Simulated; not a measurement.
Fractional charge and spin in the 6s shell of plutonium: the spin-up occupation runs from 0 to 1 and the spin-down occupation from 0 to 1; the fullest corner is Pu3+, [Xe] 4f14 5d10 5f(up 2.5, down 2.5) 6p6 6s(up 1, down 1). All-electron calculation, scalar-relativistic Kohn-Sham, SCAN, spin-polarised, spherical densities, finite nucleus; meta-GGA in the generalised Kohn-Sham scheme; Fermi nuclear charge, rms radius of each element as measured or else 0.836 A^(1/3) + 0.57 fm. Program: a radial shooting solver on a logarithmic mesh with Libxc functionals. Energy (eV) minus the two flat planes that join the four corners (they meet along the diagonal where the two added fractions sum to one electron); zero is where a piecewise linear energy would lie.

\begin{tabular}{lrrrrr}
down \ up & 0 & 0.25 & 0.5 & 0.75 & 1 \\ \hline
0 & 0.000 & -1.382 & -1.815 & -1.332 & 0.000 \\
0.25 & -1.382 & -1.827 & -1.332 & 0.070 & -1.339 \\
0.5 & -1.815 & -1.332 & 0.074 & -1.274 & -1.771 \\
0.75 & -1.332 & 0.070 & -1.274 & -1.713 & -1.309 \\
1 & 0.000 & -1.339 & -1.771 & -1.309 & 0.000 \\
\end{tabular}

Corners above the fullest one (they belong to Pu4+ and the next ion): (up 1, down 0) 82.523 eV, (up 0, down 1) 82.523 eV, (up 0, down 0) 179.69 eV. With half an added electron in each spin the energy lies 0.074 eV from the planes, and with half an added electron in spin up alone -1.815 eV. The planes are only a guide here: the flat-plane condition holds for ground states with one frontier orbital, while this shell lies below other occupied shells, so the corners above the fullest one are inner-hole states and not the ground states of those ions.

Run times: 15 timed runs behind this needed 0.24 to 0.28 s of wall time each (median 0.26 s), on one thread (processor not recorded).
